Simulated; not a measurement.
Two members of one family (Ln(CH2SiH3)3), computed with an electronic-structure code in the gas phase; def2 core potentials for Ce, Pr, no spin–orbit coupling. HOMO and LUMO are taken over both spins. With an open 4f shell the SCF may have ended above the lowest state. The structures are stationary points that may keep the symmetry of their start.

First: Ce(CH2SiH3)3 (doublet, charge 0, r2SCAN-D4/def2-SVP geometry).

```xyz
22

Ce    0.039    0.292   -0.059
C    -0.931   -0.991   -1.937
Si   -1.276    0.511   -2.929
H    -0.274   -1.718   -2.446
H    -1.840   -1.506   -1.575
H    -0.865    1.672   -1.978
H    -0.387    0.720   -4.113
H    -2.686    0.865   -3.275
C     2.458    0.019    0.313
Si    2.993   -1.704    0.749
H     2.974    0.348   -0.612
H     2.754    0.719    1.122
H     2.293   -2.156    2.002
H     2.576   -2.661   -0.333
H     4.460   -1.935    0.977
C    -1.400   -0.038    1.925
Si   -1.898    1.726    2.000
H    -2.226   -0.724    1.658
H    -0.904   -0.397    2.843
H    -1.315    2.519    3.124
H    -1.212    2.343    0.748
H    -3.331    2.096    1.796
```

```tsv
level	HOMO (eV)	LUMO (eV)	gap (eV)
PBE-D4/def2-SVP	-3.47	-2.93	0.54
PBE-D4/def2-TZVP	-3.60	-3.06	0.54
r2SCAN-D4/def2-TZVP	-3.78	-2.65	1.13
PBE0-D4/def2-SVP	-6.22	-1.29	4.93
PBE0-D4/def2-TZVP	-6.30	-1.37	4.93
```

Metal–donor distances: 3 × C 2.46 to 2.47 Å, 3 × Si 3.16 to 3.66 Å.

Second: Pr(CH2SiH3)3 (triplet, charge 0, r2SCAN-D4/def2-SVP geometry).

```xyz
22

Pr    0.148   -0.019   -0.302
C     1.651   -0.878    1.447
Si    3.054   -1.119    0.292
H     1.803   -0.040    2.154
H     1.370   -1.784    2.013
H     2.526   -0.506   -1.038
H     4.334   -0.376    0.497
H     3.338   -2.537   -0.082
C    -0.464    2.269    0.213
Si   -1.271    2.527    1.866
H     0.432    2.918    0.120
H    -1.168    2.559   -0.597
H    -2.382    1.530    2.050
H    -0.286    2.280    2.971
H    -1.877    3.878    2.118
C    -1.878   -1.310   -0.844
Si   -1.361   -1.624   -2.573
H    -2.077   -2.226   -0.260
H    -2.749   -0.633   -0.761
H    -2.189   -1.102   -3.700
H    -0.051   -0.795   -2.711
H    -0.904   -3.013   -2.872
```

Estimate the same table for the second.


```tsv
level	HOMO (eV)	LUMO (eV)	gap (eV)
PBE-D4/def2-SVP	-4.39	-3.78	0.61
PBE-D4/def2-TZVP	-4.53	-3.91	0.62
r2SCAN-D4/def2-TZVP	-5.01	-3.62	1.39
PBE0-D4/def2-SVP	-6.52	-1.62	4.90
PBE0-D4/def2-TZVP	-6.55	-1.71	4.84
```

Metal–donor distances: 3 × C 2.42 to 2.46 Å, 3 × Si 3.16 to 3.63 Å.

Wall time of the runs with 22 atoms in the input: PBE-D4/def2-SVP single point (2 runs), 58 to 70 s each; PBE0-D4/def2-SVP single point (2 runs), 2.2 to 3.4 min each; PBE-D4/def2-TZVP single point (2 runs), 2.8 to 4.7 min each; PBE0-D4/def2-TZVP single point (3 runs), 59 s to 7.7 min each; r2SCAN-D4/def2-TZVP single point (2 runs), 8.8 to 14 min each; r2SCAN-D4/def2-SVP relaxation (2 runs), 67 to 74 min each. They ran on 4 threads of Intel Xeon at 2.5 GHz. Launch command: `dft run in.yaml --threads 4 --pin off --events-out ev --progress --plain --max-ram 6963MiB`. Each time covers all that its run computed. The hosts were shared, so the times are rough. The program was a development build.
